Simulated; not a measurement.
Computed with an electronic-structure code on PBE0-D4/def2-TZVP structures; ΔE is electronic, products minus reactants. CCSD(T)/CBS is the MP2 limit (def2-TZVPP, def2-QZVPP) plus CCSD(T) − MP2 in def2-TZVPP, frozen cores. DFT in def2-TZVPP. B3LYP here is the variant with VWN-RPA as its local correlation; programs differ in this. def2 core potentials past Kr. For Sn outer-core shells are correlated without core-valence functions, which leaves a few kJ/mol of doubt a bond. Each species was taken in one conformer, which may not be the lowest.

Consider the cleavage of the Si–Sn bond: `N[SiH2][SnH3]` + ethanol → `CCO[SiH2]N` + `[SnH4]`.

```tsv
level	ΔE (kJ/mol)	difference from CCSD(T)/CBS
PBE-D4	-74.3	14.2
r2SCAN-D4	-90.9	-2.4
B3LYP-D4	-92.9	-4.4
ωB97X-V	-94.0	-5.5
ωB97M-V	-95.9	-7.4
B2PLYP	-96.0	-7.5
r2SCAN	-90.2	-1.7
PBE0	-78.6	9.9
B3LYP	-91.9	-3.4
HF/def2-TZVPP	-110.7	-22.2
CCSD/def2-TZVPP	-96.5	-8.0
HF/def2-QZVPP	-112.0	-23.5
MP2/def2-QZVPP	-93.1	-4.6
SCS-MP2/def2-QZVPP	-97.0	-8.5
HF/CBS(def2)	-112.1	-23.6
CCSD/CBS(def2)	-89.9	-1.4
CCSD(T)/CBS	-88.5	0
```

Largest T1 diagnostic among the species: 0.013.

From PBE to PBE0 (25 % exact exchange), in def2-TZVPP and without D4, ΔE moves by −5.3 kJ/mol. In def2-TZVPP, CCSD(T) changes the Hartree–Fock value by +15.5 kJ/mol (the triples alone add +1.4 kJ/mol) and MP2 changes it by +14.2 kJ/mol.

CCSD(T)/CBS has its own doubt, a few kJ/mol and more with outer-core shells, so smaller differences from it don't rank the levels.

Wall-clock times of runs on species here (5 to 14 atoms): PBE-D4/def2-TZVPP single point (4 runs), 0.71 to 4 s each; r2SCAN-D4/def2-TZVPP single point (4 runs), 1.1 to 8 s each; wB97M-V/def2-TZVPP single point (4 runs), 3.3 to 20 s each; CCSD(T)/def2-TZVPP single point (4 runs), 4.3 s to 6.5 min each. They ran on 2 to 4 threads of AMD EPYC 7R13 or Arm Neoverse V1 (where recorded). Some hosts were shared with other jobs. The program was a development build.
